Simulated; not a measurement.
`C[Si](N)(N)N` + `CB(C)S` → `C[Si](N)(N)S` + `CB(C)N`  (redistribution)

Program: an electronic-structure code. Geometries: PBE0-D4/def2-TZVP. ΔE: electronic, gas phase. CCSD(T)/CBS is the MP2 limit (def2-TZVPP, def2-QZVPP) plus CCSD(T) − MP2 in def2-TZVPP, frozen cores. Functionals use def2-TZVPP. Each species was taken in one conformer, which may not be the lowest.

`C[Si](N)(N)N`:

```xyz
14

C    -1.101   -1.240    0.336
Si    0.098    0.147   -0.024
N     1.490   -0.196    0.931
N     0.186    0.239   -1.741
N    -0.307    1.749    0.434
H    -2.058   -1.064   -0.162
H    -0.721   -2.206   -0.010
H    -1.286   -1.323    1.410
H     1.781   -1.148    1.075
H     2.282    0.426    0.912
H     0.139   -0.601   -2.295
H     0.771    0.930   -2.182
H    -1.000    2.264   -0.084
H    -0.275    2.023    1.401
```

`CB(C)S`:

Z-matrix (Å, degrees):
```
C
B 1 1.567
H 1 1.094 2 111.4
H 1 1.098 2 108.1 3 -115.7
H 1 1.091 2 115.1 3 124.3
C 2 1.568 1 121.3 3 40.5
S 2 1.796 1 122.3 3 -140.4
H 6 1.095 2 110.6 1 47.8
H 6 1.091 2 115.2 1 171.3
H 6 1.097 2 108.8 1 -67.8
H 7 1.344 2 99.1 1 2.1
```

`C[Si](N)(N)S`:

```xyz
13

C    -0.370   -1.484    0.347
Si    0.027    0.271   -0.144
N     0.376    1.106    1.310
N     1.365    0.564   -1.162
S    -1.597    0.995   -1.370
H    -1.257   -1.535    0.985
H     0.468   -1.920    0.898
H    -0.556   -2.098   -0.536
H     0.556    2.097    1.279
H    -0.115    0.858    2.154
H     1.325    0.403   -2.153
H     2.303    0.541   -0.798
H    -2.523    0.202   -0.809
```

`CB(C)N`:

Cartesian coordinates in Å:
```
C 0.262 0.113 1.466
B 0.100 -0.139 -0.084
C -0.879 0.747 -0.948
N 0.832 -1.159 -0.698
H 0.968 -0.562 1.958
H 0.594 1.139 1.657
H -0.703 0.015 1.975
H -0.607 1.806 -0.875
H -0.904 0.483 -2.009
H -1.902 0.678 -0.563
H 1.469 -1.755 -0.199
H 0.770 -1.365 -1.680
```

Question: Is it downhill or uphill in electronic energy at CCSD(T)/CBS, and by how much? (Estimate.)

Answer: Computed: Downhill: ΔE = -45.0 kJ/mol.

Question: What do these levels give: PBE-D4, CAM-B3LYP-D4, ωB97M-V, BHLYP, LC-ωPBE, HF/def2-SVP, HF/def2-TZVPP, SCS-MP2/def2-TZVPP, HF/def2-QZVPP, SCS-MP2/def2-QZVPP, MP2/CBS(def2), CCSD/CBS(def2)? (An estimate is asked.)

Answer: the program gave: PBE-D4 -49.8, CAM-B3LYP-D4 -47.7, ωB97M-V -47.4, BHLYP -46.5, LC-ωPBE -48.3, HF/def2-SVP -53.4, HF/def2-TZVPP -44.5, SCS-MP2/def2-TZVPP -43.8, HF/def2-QZVPP -44.4, SCS-MP2/def2-QZVPP -44.5, MP2/CBS(def2) -45.3, CCSD/CBS(def2) -45.1 kJ/mol.

Largest T1 diagnostic among the species: 0.012.

Leaving LDA and LC-ωPBE aside and taking each functional with its dispersion term where it has one, the values, not all of them listed here, spread over 6.3 kJ/mol, from PBE-D4 to B97M-V. At CCSD(T), def2-SVP lies −8.5 kJ/mol from the extrapolated value and def2-TZVPP +1.2 kJ/mol.

Wall-clock times of runs on species here (11 to 14 atoms): PBE0-D4/def2-TZVPP single point (4 runs), 2.9 to 3.9 s each; CAM-B3LYP-D4/def2-TZVPP single point (4 runs), 3.5 to 9 s each; B3LYP-D4/def2-TZVPP single point (4 runs), 4.6 to 7 s each; wB97M-V/def2-TZVPP single point (4 runs), 10 to 16 s each; PBE0-D4/def2-TZVP relaxation (4 runs), 28 to 45 s each; PBE0-D4/def2-TZVP vibrational analysis (4 runs), 2.7 to 4.3 min each. They ran on 2 to 4 threads of Arm Neoverse V2 or Intel Xeon at 2.8 GHz (where recorded). Some hosts were shared, and the program was a development build.
